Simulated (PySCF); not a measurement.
Dipole response of At⁴⁸⁺ (astatine, charge +48)

[Kr] 4d1, 2D determinant. Calculation: PySCF 2.14, in an uncontracted even-tempered set (18 s from 5.9 bohr⁻², ratio 2.5; 14 p from 7.6 bohr⁻², ratio 2.5; 8 d from 7.6 bohr⁻², ratio 2.5; 4 f from 31 bohr⁻², ratio 2.7; 3 g from 47 bohr⁻², ratio 2.7); scalar relativity by spin-free X2C-1e. Coupled (time-dependent) response in atomic units; α is the mean over directions.

```tsv
method	mean α (bohr³)	α xx, yy, zz	C₆ (like pair)	S(−4)
PBE0	0.02289	0.02218, 0.02218, 0.02432	0.005793	0.0001419
```

S(−4) is the Cauchy moment in α(ω) = α(0) + S(−4) ω² + …

Spin-orbit coupling is absent.

α(iu) at PBE0:

| u (hartree) | α(iu) (bohr³) |
| --- | --- |
| 0 | 0.02289 |
| 1.00 | 0.02275 |
| 2.00 | 0.02234 |
| 4.00 | 0.02085 |
| 6.00 | 0.01882 |
| 8.00 | 0.01664 |
| 10.0 | 0.01458 |
| 15.0 | 0.01051 |
| 20.0 | 0.007896 |
| 30.0 | 0.005095 |
| 50.0 | 0.002906 |

A single London oscillator, α(iu) = α/(1 + u²/ω²), gives C₆ = (3/4) ω α². Matching the computed C₆ needs ω = 4 × 0.005793 / (3 × 0.02289²) = 14.7 hartree.

For an ion, C₆ is the dispersion term alone; charge-induced terms of lower order in 1/R come first.

The components differ because the open shell of this determinant is not spherical; for a pure term their mean is the scalar polarisability.

Spin-orbit coupling, absent here, splits the open shell strongly.
